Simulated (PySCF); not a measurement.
# RaSe: energy against distance

Set-up: PySCF, spin-free X2C with a Gaussian nucleus, basis sets Ra cc-pVTZ-X2C, Se cc-pVTZ-DK. Energies in eV from Ra + Se in their ground configurations at the same level. All curves are PBE0. state 1: ³Π (triplet), unpaired electrons σ ↑, π ↑, a second solution, started from another occupation; state 2: ³Σ⁺ (triplet), unpaired electrons σ ↑↑, a second solution, started from another occupation.

```csv
R (Å),state 1,state 2
2.371,0.319,-0.610
2.481,-0.740,-1.282
2.592,-1.457,-1.696
2.674,-1.825,-1.885
2.757,-2.083,-1.996
2.840,-2.253,-2.048
2.950,-2.377,-2.051
3.088,-2.411,-1.980
3.253,-2.339,-1.830
3.474,-2.135,-1.574
```

Question: Put a parabola through the three lowest points of the state 1 curve and estimate Re, k and ωe (reduced mass 59.04 u; 1 eV/Å² = 0.16022 mdyn/Å; ωe = 1302.8·√(k/μ) cm⁻¹).

Answer: Through R = 2.95, 3.088, 3.253 Å the second-order coefficient is 2.25 eV/Å², so Re ≈ 3.074 Å, k ≈ 0.722 mdyn/Å and ωe ≈ 144 cm⁻¹. A polynomial fit of higher order to the unrounded PBE0 energies gives Re = 3.063 Å, k = 0.799 mdyn/Å, ωe = 152 cm⁻¹; anharmonicity and rounding make the difference.

The higher-order fit for each curve: state 1: Re = 3.063 Å, ωe = 152 cm⁻¹, minimum 2.41 eV below the ground-state fragments; state 2: Re = 2.898 Å, ωe = 156 cm⁻¹, minimum 2.06 eV below the ground-state fragments.

These are scalar-relativistic numbers at best; spin–orbit coupling would shift them, the dissociation energy most.
